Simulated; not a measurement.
The same redistribution along the group B, Al, In.

Program: an electronic-structure code. Geometries: PBE0-D4/def2-TZVP. ΔE: electronic, gas phase. CBS: MP2 limit from def2 TZ/QZ plus the TZ coupled-cluster correction, frozen cores. DFT in def2-TZVPP. B3LYP here is the variant with VWN-RPA as its local correlation; programs differ in this. Elements past krypton have def2 core potentials. For Br, In outer-core shells are correlated without core-valence functions, which leaves a few kJ/mol of doubt a bond. Scalar relativity is left out up to krypton. One conformer a species, not always the lowest.

| reaction | CCSD(T)/CBS(def2) (kJ/mol) |
| --- | --- |
| `FB(F)Br` + `NC[O][ZnH]` → `NB(F)Br` + `FC[O][ZnH]` | ? |
| `[F][Al]([F])[Br]` + `NC[O][ZnH]` → `[NH2][Al]([F])[Br]` + `FC[O][ZnH]` | 62 |
| `[F][In]([F])[Br]` + `NC[O][ZnH]` → `[NH2][In]([F])[Br]` + `FC[O][ZnH]` | 8 |

(1) Fill in the missing values. (Estimate.)

Largest T1 diagnostic: 0.016, for `NC[O][ZnH]`.

Answers

(1) The calculation gave: `FB(F)Br` + `NC[O][ZnH]` → `NB(F)Br` + `FC[O][ZnH]`: -4.0 kJ/mol.

Wall times of runs on species here (4 to 9 atoms): PBE0-D4/def2-TZVPP single point (8 runs), 1.6 to 3.1 s each; PBE0-D4/def2-TZVP vibrational analysis (6 runs), 24 s to 2 min each. They ran on 2 to 4 threads of Arm Neoverse N1 or Arm Neoverse V1 (where recorded). Some hosts were shared with other jobs. The program was a development build.
